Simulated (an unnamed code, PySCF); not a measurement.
C2H4Cl2O2Si (SMILES CC(=O)O[SiH](Cl)Cl), singlet, geometry from GFN2-xTB. Base run: PySCF with CASSCF(6,6)/STO-3G.

PySCF was given this input:
```python
from pyscf import gto, scf, mcscf
import numpy

mol = gto.M(
    atom='''
Si    0.76617362   -0.00272605   -0.35464102
Cl    1.50422019   -0.35031871    1.47022494
Cl    1.22077253    1.82595464   -1.01154077
O    -0.87748514    0.10278226   -0.24533170
C    -1.75444620   -0.89900119   -0.05806076
C    -3.15313146   -0.38918652    0.10551607
O    -1.41113377   -2.04448310   -0.03688090
H     1.16451539   -1.02510483   -1.29847642
H    -3.84120879   -1.22205225    0.21152428
H    -3.20004172    0.24791295    0.98635257
H    -3.42015420    0.21433090   -0.75908786
''',
    basis='sto-3g',
    verbose=4,
)

mf = scf.RHF(mol)
mf.kernel()
mc = mcscf.CASSCF(mf, 6, 6)
mc.fix_spin_(ss=0.0)
mc.kernel()
occ = numpy.linalg.eigvalsh(mc.fcisolver.make_rdm1(mc.ci, mc.ncas, mc.nelecas))[::-1]
ss = mc.fcisolver.spin_square(mc.ci, mc.ncas, mc.nelecas)[0]
print('natural occupations', occ.round(4), ' <S^2>', round(ss, 4))
```

Programs used: unnamed code, PySCF; a row that names a program was run with it.

Variants of this job, named by their change:

| change | ΔE vs base (kcal/mol) | natural occupations | <S^2> of the state | outcome |
|---|---|---|---|---|
| base | 0.000 | 1.99 1.98 1.92 0.08 0.02 0.01 | 0.00 | converged |
| fix_spin_ = off | 0.000 | 1.99 1.98 1.92 0.08 0.02 0.01 | 0.00 | converged |
| correction = SC-NEVPT2 | -98.6 | 1.99 1.98 1.92 0.08 0.02 0.01 | 0.00 | converged |
| active space = 10 electrons, 9 orbitals | - | - | - | not converged |
| active space = 8 electrons, 7 orbitals | (withheld) | (withheld) | 0.00 | converged |
| start = MP2 natural orbitals | (withheld) | (withheld) | 0.00 | converged |
| solver = newton | 0.000 | 1.99 1.98 1.92 0.08 0.02 0.01 | 0.00 | converged |
| conv_tol = 1e-5 | 0.000 | 1.99 1.98 1.92 0.08 0.02 0.01 | 0.00 | converged |
| active space = 6 electrons, 4 orbitals | 29.11 | 2.00 2.00 1.90 0.10 | 0.00 | converged |
| code = unnamed; correction = SC-NEVPT2, all electrons | -98.6 | - | - | converged |
| active space = 4 electrons, 3 orbitals | 29.61 | 2.00 1.90 0.10 | 0.00 | converged |

Problem. What belongs in the gaps?

Solution. 
- active space = 8 electrons, 7 orbitals, ΔE vs base (kcal/mol): 4.12
- active space = 8 electrons, 7 orbitals, natural occupations: 2.00 1.99 1.98 1.91 0.09 0.02 0.01
- start = MP2 natural orbitals, ΔE vs base (kcal/mol): 0.94
- start = MP2 natural orbitals, natural occupations: 1.99 1.98 1.91 0.09 0.02 0.01

Active orbitals are taken around the Fermi level unless the row says otherwise; CASSCF can end in different local minima, and two programs can end on different orbitals. State-averaged rows give the lowest state.
